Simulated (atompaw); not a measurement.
# Fm: PAW (atompaw) pseudisation with PBE, scalar-relativistic reference atom.

* Element: fermium (Fm)
* Generator: atompaw 4.2.0.5
* Type: PAW
* Functional: PBE
* Relativity: scalar-relativistic
* Frozen core: [Xe] 4f14 5d10 5f11
* Valence charge: 11
* Reference configuration: 6s2 6p6 6d0 7s0 7p0 (charge +3)
* Partial waves: 6s (bound): rc 1.55 bohr; 7s (bound, empty): rc 1.70 bohr; 6p (bound): rc 2.80 bohr; 7p (bound, empty): rc 2.45 bohr; 6d (bound, empty): rc 2.85 bohr; 6d channel at -0.1 Ry: rc 2.85 bohr
* Local potential: bessel scheme, radius 1.90 bohr
* Core correction: smooth core density matched at 1.90 bohr
* Augmentation charge: sinc compensation charge, radius 2.70 bohr; PAW radius 2.85 bohr; waves and projectors: custom polynom vanderbiltortho

All-electron outer shells of the reference configuration (PBE, scalar-relativistic, ld1.x):

| shell | level (eV) | outermost node (bohr) | outermost maximum (bohr) |
| --- | --- | --- | --- |
| 6s | -89.55 | 0.66 | 1.13 |
| 6p | -53.06 | 0.76 | 1.38 |
| 5f | -34.84 | 0.37 | 0.81 |
| 7s | -24.59 | 1.46 | 2.67 |
| 6d | -23.52 | 0.90 | 1.93 |
| 7p | -17.14 | 1.84 | 3.43 |

Results:

- Cutoffs needed: 21 Ry and 40 Ry (the cutoffs (Ry, on a coarse ladder) from which the occupation-weighted sum of valence levels, in a spherical-Bessel basis at the reference potential, stays within 10 and 1 mRy of its value at 400 Ry)
- Ghost test: ghost state, extra bound levels that the all-electron valence spectrum of the same l lacks: p at -10.6 eV; a true bound ghost makes a file unfit for plane-wave use (spherical-Bessel basis up to 400 Ry, 20 bohr box)
- Lowest eigenvalue of the overlap operator: 0.10 (s channel)
- Overlap eigenvalues printed by atompaw (projector basis): 0.127, 0.882, 6.59, 19.3, 30.2, 75.1
- Share of each valence orbital outside the PAW sphere: 6s 0 %, 7s 51 %, 6p 2 %, 7p 79 %, 6d 23 %

Generation and tests took about 8.9 s on one core of a shared server CPU.
